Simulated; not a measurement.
Reactions of C$_{2}$H$_{7}$BO (`BOCC`).

Computed with an electronic-structure code on PBE0-D4/def2-TZVP structures; ΔE is electronic, products minus reactants. CBS: MP2 limit from def2 TZ/QZ plus the TZ coupled-cluster correction, frozen cores. This one scheme is used for every species. DFT in def2-TZVPP. Elements past krypton have def2 core potentials. For Sb, Sn outer-core shells are correlated without core-valence functions, which leaves a few kJ/mol of doubt a bond. Each species was taken in one conformer, which may not be the lowest.

```csv
reaction,B2PLYP (kcal/mol),ωB97M-V (kcal/mol),PBE-D4 (kcal/mol),CCSD/CBS(def2) (kcal/mol),CCSD(T)/CBS(def2) (kcal/mol)
`BOCC` + `N=CC(F)F` → `CCOBF` + `N=CCF`,-47.8,-47.0,-46.1,-48.2,-47.9
`BOCC` → `CCBO`,-16.9,-17.7,-17.8,-17.9,-17.8
`BOCC` + `Sc1ccccc1` → `CCOBS` + `c1ccccc1`,-28.2,-28.3,-27.2,-28.6,-28.0
`BOCC` + `CC(C)(F)S` → `CBOCC` + `CC(F)S`,-11.1,-10.6,-11.8,-10.1,-9.7
`BOCC` + NH₃ → `BN` + `CCO`,1.5,1.2,0.6,1.8,2.0
`BOCC` + `[CH3][SbH][CH2]N` → `[BH2][SbH][CH3]` + `CCOCN`,38.5,37.9,37.9,37.7,38.4
`BOCC` + `O[SiH](F)[SiH3]` → `B[Si](O)(F)[SiH3]` + `CCO`,45.2,44.4,41.4,43.2,43.4
`BOCC` → BH₃ + `CC=O`,55.0,57.6,57.6,57.2,57.6
`BOCC` + `FB(S)O[SiH3]` → `BOB(F)S` + `CCO[SiH3]`,8.9,8.8,9.0,8.6,8.8
`BOCC` + `[CH3][SnH]([OH])[F]` → `CC[O][SnH]([CH3])[F]` + `BO`,2.7,2.1,2.1,2.0,1.8
```

Largest T1 diagnostic: 0.015, for `[BH2][SbH][CH3]`.

Wall times of runs on species here: CCSD(T)/def2-TZVPP single point (27 runs), 0.85 s to 6.3 min each. They ran on 2 to 4 threads of various AMD EPYC, Arm Neoverse and Intel Xeon processors (where recorded), plus one NVIDIA H100 GPU for 2 of the runs. Some shared hosts and GPUs; development build.
